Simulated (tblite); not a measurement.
Level: GFN2-xTB in tblite, geometry and Hessian alike; calculated harmonic values, unscaled, isolated species. Errors from tens to a few hundred cm⁻¹ against measured bands are possible. Modes of hydrogen on phosphorus and silicon can be 10 to 20 % off. One conformer each. Thermal functions are those of the rigid rotor and harmonic oscillator, without mixing of conformers.

Question: Order these by their zero-point energy, highest first (kJ/mol).
A. `COC(=O)c1ocpc1C`
B. `C[C@@H](F)[SiH2][Si@@H]([SiH3])C(Cl)Cl`
C. `Fc1c[pH]c2ccccc12`
D. `C[SiH2][SiH2]/C(=C/F)[SiH2]N`
E. `[SiH3]c1cpccc1C1CC1`

Answer: E (412.5), D (355.0), B (323.8), A (316.8), C (290.5).

```csv
SMILES,atoms,mass (u),symmetry number,modes under 300 cm⁻¹,ZPE (kJ/mol),S translation (J/(mol K)),S rotation,S vibration,S,Cp
[SiH3]c1cpccc1C1CC1,21,166.04,1,7,412.5,183.4,134.6,231.3,549.3,277.3
C[SiH2][SiH2]/C(=C/F)[SiH2]N,20,165.03,1,11,355.0,183.3,134.2,312.8,630.3,293.3
C[C@@H](F)[SiH2][Si@@H]([SiH3])C(Cl)Cl,20,219.95,1,14,323.8,186.9,140.7,374.2,701.8,305.4
COC(=O)c1ocpc1C,17,158.01,1,9,316.8,182.7,132.0,229.6,544.4,229.8
Fc1c[pH]c2ccccc12,16,152.02,1,4,290.5,182.3,131.0,150.8,464.0,219.0
```

Entropies and Cp are for 500 K and 1 bar.

Time and hardware: 5 timed runs behind this (GFN2-xTB harmonic vibrations; inputs of 16 to 21 atoms) took 0.53 to 2.5 s of wall time each (median 0.93 s), on one thread of various Arm Neoverse processors. The hosts were shared with other jobs.
